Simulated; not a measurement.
Species: Rf. Configuration: [Rn] 5f14 6d2 7s1.5 7p0.5 (fractional occupations, a model configuration).

All-electron calculation, scalar-relativistic Kohn-Sham, PBEsol, spin-polarised, spherical densities, point nucleus; open shells are filled with parallel spins first (spin-orbit coupling, left out, can overturn this in heavy ions). Program: a radial shooting solver on a logarithmic mesh with Libxc functionals.

Energy parts (hartree):
total: -38515.9341
kinetic: 48592.4145
electron-nucleus: -100556.1102
Hartree: 14032.5460
exchange-correlation: -584.7844

Orbitals (lengths in bohr, moments of r in powers of bohr):
orbital  occ.  eigenvalue (hartree)      <r^2>
1s up       1             -5816.239  0.0001798
1s down     1             -5816.239  0.0001798
2s up       1             -1142.956   0.002644
2s down     1             -1142.955   0.002644
2p up       3             -896.9041   0.002578
2p down     3             -896.9031   0.002578
3s up       1             -299.4326    0.01706
3s down     1             -299.4324    0.01706
3p up       3             -233.0661    0.01950
3p down     3             -233.0659    0.01950
3d up       5             -187.0144    0.01646
3d down     5             -187.0138    0.01646
4s up       1             -81.61210    0.07687
4s down     1             -81.61133    0.07687
4p up       3             -60.10156    0.09392
4p down     3             -60.10081    0.09392
4d up       5             -42.55337     0.1013
4d down     5             -42.55249     0.1013
4f up       7             -25.26752    0.09409
4f down     7             -25.26676    0.09409
5s up       1             -19.36346     0.3070
5s down     1             -19.36186     0.3070
5p up       3             -12.38251     0.4037
5p down     3             -12.38124     0.4037
5d up       5              -6.24860     0.5377
5d down     5              -6.24723     0.5374
5f up       7              -0.67029      1.081
5f down     7              -0.66315      1.062
6s up       1              -2.88807      1.451
6s down     1              -2.87650      1.442
6p up       3              -1.26746      2.421
6p down     3              -1.24079      2.380
6d up       2              -0.12249      8.958
6d down     0              -0.07022      9.554
7s up       1              -0.25830      11.52
7s down   0.5              -0.20070      12.13
7p up     0.5              -0.06830      28.98

The highest occupied level is 7p up at -1.859 eV. The configuration is held as typed, so some empty levels lie below it. Spin moment in Bohr magnetons: 3. Summed over all electrons, <r^2> = 94.09 bohr^2, which gives a Langevin (diamagnetic) susceptibility term of -74.5 x 10^-6 cm^3/mol. The density falls to 0.001 e/bohr^3 at r = 5.06 bohr.

The calculation behind this took 0.44 s on one thread (processor not recorded).
